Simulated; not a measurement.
`[CH3][GeH]([SH])[Cl]` and `[CH3][GeH]([SiH3])[Cl]` differ in one atom or group.

PBE0-D4/def2-TZVP geometries, multiplicity 1. Each molecule was computed in one conformer, which needn't be the lowest.

Scalar relativity is left out up to krypton.

```tsv
property	`[CH3][GeH]([SH])[Cl]`
size of the dipole moment (PBE/def2-TZVPP) / D	2.39
HOMO–LUMO gap (PBE0/def2-TZVPP) / eV	7.38
LUMO energy (PBE0/def2-TZVPP) / eV	-0.25
size of the dipole moment (B3LYP/def2-TZVPP) / D	2.44
LUMO energy (ωB97M-V/def2-TZVPP) / eV	1.73
HOMO energy (ωB97M-V/def2-TZVPP) / eV	-9.83
```

Task: Give the same properties after the change, and the shifts. (Estimate.)

Result: The calculation gave: 
```tsv
property	`[CH3][GeH]([SiH3])[Cl]`	shift
size of the dipole moment (PBE/def2-TZVPP) / D	2.32	-0.07
HOMO–LUMO gap (PBE0/def2-TZVPP) / eV	7.54	0.16
LUMO energy (PBE0/def2-TZVPP) / eV	-0.38	-0.13
size of the dipole moment (B3LYP/def2-TZVPP) / D	2.41	-0.03
LUMO energy (ωB97M-V/def2-TZVPP) / eV	1.47	-0.26
HOMO energy (ωB97M-V/def2-TZVPP) / eV	-9.97	-0.14
```

With PBE0 the HOMO falls by 0.29 eV and the LUMO falls by 0.13 eV, so the gap widens by about 0.16 eV. PBE moves the HOMO by -0.35 eV and ωB97M-V by -0.14 eV. The zero-point energy changes by 39.8 kJ/mol with +6 modes. Dipoles are sizes alone; their direction can turn.

B3LYP here is the variant with VWN-RPA as its local correlation; programs differ in this.

Positive LUMOs are unbound, so they and the gaps depend on the basis.

Wall-clock times of runs on species here (9 to 11 atoms): PBE0-D4/def2-TZVPP single point (2 runs), 4.7 to 4.9 s each on 2 to 4 threads; PBE0-D4/def2-TZVP vibrational analysis (2 runs), 33 s to 3.1 min each on 2 to 4 threads, plus one NVIDIA H100 GPU for one of the runs. They ran on AMD EPYC 7R13 or Arm Neoverse V1. The hosts and some GPUs were shared, and the program was a development build.
